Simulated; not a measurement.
Fractional charge and spin in the 6s shell of astatine: the spin-up occupation runs from 0 to 1 and the spin-down occupation from 0 to 1; the fullest corner is At, [Xe] 4f14 5d10 6p(up 2.5, down 2.5) 6s(up 1, down 1). Method: scalar-relativistic Kohn-Sham, PBEsol, spin-polarised, spherical densities, point nucleus; computed with a radial shooting solver on a logarithmic mesh with Libxc functionals. Energy (eV) minus the two flat planes that join the four corners (they meet along the diagonal where the two added fractions sum to one electron); zero is where a piecewise linear energy would lie.

| down \ up | 0 | 0.5 | 1 |
|---|---|---|---|
| 0 | 0.000 | -1.254 | 0.000 |
| 0.5 | -1.254 | 0.192 | -1.140 |
| 1 | 0.000 | -1.140 | 0.000 |

Corners above the fullest one (they belong to At+ and the next ion): (up 1, down 0) 23.904 eV, (up 0, down 1) 23.904 eV, (up 0, down 0) 58.172 eV. With half an added electron in each spin the energy lies 0.192 eV from the planes, and with half an added electron in spin up alone -1.254 eV. The planes are only a guide here: the flat-plane condition holds for ground states with one frontier orbital, while this shell lies below other occupied shells, so the corners above the fullest one are inner-hole states and not the ground states of those ions.

Cost: 6 timed runs behind this needed 0.3 to 0.32 s of wall time each (median 0.31 s), on one thread of Arm Neoverse V2. The hosts were shared with other jobs, which can slow a run.
